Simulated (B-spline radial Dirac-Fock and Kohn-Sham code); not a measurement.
## What relativity does to the binding energies of Bk⁹⁰⁺

System: the Bk⁹⁰⁺ ion, configuration 1s2 2s2 2p3.

Both columns are ΔSCF binding energies of the configuration average from a radial B-spline solver: non-relativistic Hartree-Fock with a point nucleus, and Dirac-Fock with a finite nucleus and the Coulomb interaction alone, averaged over the two j levels with weights 2j+1.

```tsv
shell	Hartree-Fock (eV)	Dirac-Fock (eV)	shift (eV)	shift (%)
1s	123529.7	144116.2	+20586.53	+16.67
2s	29432.8	35693.5	+6260.70	+21.27
2p	29120.8	31648.2	+2527.36	+8.68
```

Relativity binds 1s, 2s, 2p more strongly, among those listed most of all 2s in relative terms.

Values without a named source are computed, but for edge energies of neutral atoms, which are taken from tables.
